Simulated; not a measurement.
Species: Rn2+. Configuration: [Xe] 4f14 5d9.75 6s2 6p4 6d0.25 (fractional occupations, a model configuration). Method: Dirac Kohn-Sham, RPBE, spin-unpolarised, spherical densities, finite nucleus; open shells are shared between the two j in proportion to 2j + 1; Fermi nuclear charge, rms radius 5.6915 fm; computed with a radial shooting solver on a logarithmic mesh with Libxc functionals. Some entries of the table are withheld. Estimate them.

| orbital | occ. | eigenvalue (eV) | <r^2> (bohr^2) |
|---|---|---|---|
| 1s1/2 | 2 | -98381.01 | 0.0003154 |
| 2s1/2 | 2 | -17917.54 | 0.004698 |
| 2p1/2 | 2 | (1) | 0.003278 |
| 2p3/2 | 4 | (2) | 0.004452 |
| 3s1/2 | 2 | -4410.677 | 0.03038 |
| 3p1/2 | 2 | -4105.062 | 0.02747 |
| 3p3/2 | 4 | -3483.015 | 0.03371 |
| 3d3/2 | 4 | -2983.891 | 0.02553 |
| 3d5/2 | 6 | -2853.640 | 0.02721 |
| 4s1/2 | 2 | -1068.484 | 0.1436 |
| 4p1/2 | 2 | -933.3764 | 0.1446 |
| 4p3/2 | 4 | -777.0369 | 0.1741 |
| 4d3/2 | 4 | -557.6677 | 0.1776 |
| 4d5/2 | 6 | -528.5318 | 0.1875 |
| 4f5/2 | 6 | -242.2182 | 0.1936 |
| 4f7/2 | 8 | -235.1749 | 0.1990 |
| 5s1/2 | 2 | -222.8630 | 0.6622 |
| 5p1/2 | 2 | -173.8368 | (3) |
| 5p3/2 | 4 | -141.0939 | (4) |
| 5d3/2 | 3.9 | -70.5024 | 1.259 |
| 5d5/2 | 5.85 | -66.0198 | 1.341 |
| 6s1/2 | 2 | -41.4725 | 3.604 |
| 6p1/2 | 1.33333 | -29.0900 | 4.734 |
| 6p3/2 | 2.66667 | -24.5547 | 5.887 |
| 7s1/2 | 0 | -12.1222 | 19.80 |
| 6d3/2 | 0.1 | -11.2987 | 13.39 |
| 6d5/2 | 0.15 | -10.9606 | 14.19 |
| 5f5/2 | 0 | -6.8196 | 13.80 |
| 5f7/2 | 0 | -6.7140 | 14.52 |

Answer. 
(1) 2p1/2 eigenvalue (eV): -17248.30
(2) 2p3/2 eigenvalue (eV): -14498.04
(3) 5p1/2 <r^2> (bohr^2): 0.7389
(4) 5p3/2 <r^2> (bohr^2): 0.8980

The calculation behind this needed 0.23 s (wall time) on one thread (processor not recorded).
